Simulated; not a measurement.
Program: an electronic-structure code. Geometries: PBE0-D4/def2-TZVP. ΔE: electronic, gas phase. CCSD(T)/CBS adds triple-zeta CCSD(T) − MP2 to the extrapolated MP2 energy (def2 sets, frozen cores). This one scheme is used for every species. DFT in def2-TZVPP. HSE06 is defined as in plane-wave codes. For Ti outer-core shells are correlated without core-valence functions, which leaves a few kJ/mol of doubt a bond. Scalar relativity is left out up to krypton. One conformer a species, not always the lowest.

Consider the ligand exchange at a Ti–S bond: `[SH][Ti]([Cl])([Cl])[Cl]` + CH₃SH → `C[S][Ti]([Cl])([Cl])[Cl]` + H₂S.

```json
{"level": "HSE06-D4", "ΔE (kJ/mol)": "-8.4"}
{"level": "PBE-QIDH", "ΔE (kJ/mol)": "-8.5"}
{"level": "PBE", "ΔE (kJ/mol)": "-5.8"}
{"level": "RPA@PBE/def2-TZVPP", "ΔE (kJ/mol)": "-9.6"}
{"level": "HF/def2-SVP", "ΔE (kJ/mol)": "-4.9"}
{"level": "MP2/def2-SVP", "ΔE (kJ/mol)": "-17.6"}
{"level": "CCSD(T)/def2-SVP", "ΔE (kJ/mol)": "-15.9"}
{"level": "HF/def2-QZVPP", "ΔE (kJ/mol)": "2.3"}
```

What does CCSD(T)/CBS give? (Best estimate.)

The program gave: -11.7 kJ/mol. The listed levels differ from it by 3.3, 3.2, 5.9, 2.1, 6.8, -5.9, -4.2, 14.0 kJ/mol.

What do rigid-rotor, harmonic-oscillator terms from PBE0-D4/def2-TZVP frequencies (298.15 K, 1 bar) make of the CCSD(T)/CBS value? (An estimate is asked.)

The calculation gave: ΔZPE = -2.2 kJ/mol, ΔH = -11.5 kJ/mol, ΔS = -2 J/(mol·K), ΔG = -10.7 kJ/mol. Modes under 50 cm⁻¹ make the entropy rough.

Largest T1 diagnostic among the species: 0.026, so the coupled-cluster value is less sure than usual.

At CCSD(T), def2-SVP lies −4.1 kJ/mol from the extrapolated value and def2-TZVPP +1.0 kJ/mol. The D4 term adds −6.7 kJ/mol with B3LYP and −4.0 kJ/mol with PBE0; it sums over pairs of atoms, weighted by their polarisabilities, and B3LYP, whose exchange is more repulsive, gets the larger term. In def2-TZVPP, CCSD(T) changes the Hartree–Fock value by −12.4 kJ/mol (the triples alone add −3.2 kJ/mol) and MP2 changes it by −15.3 kJ/mol.

B3LYP here is the variant with VWN-RPA as its local correlation; programs differ in this.

CCSD(T)/CBS has its own doubt, a few kJ/mol and more with outer-core shells, so smaller differences from it don't rank the levels.

Wall-clock times of runs on species here (3 to 9 atoms): PBE0-D4/def2-TZVPP single point (4 runs), 0.25 to 8.6 s each on 2 to 8 threads; CCSD(T)/def2-SVP single point (4 runs), 0.15 to 13 s each on 2 to 8 threads; CCSD(T)/def2-QZVPP single point (2 runs), 8 to 14 s each on 2 to 4 threads; PBE0-D4/def2-TZVP relaxation (4 runs), 0.6 to 44 s each on 2 to 8 threads; PBE0-D4/def2-TZVP vibrational analysis (4 runs), 2.9 s to 3.7 min each on 2 to 8 threads; CCSD(T)/def2-TZVPP single point (4 runs), 0.3 s to 5.7 min each on 2 to 8 threads. They ran on Arm Neoverse V2 or Intel Xeon 6975P-C (where recorded). Some hosts were shared, so the times are rough. The program was a development build.
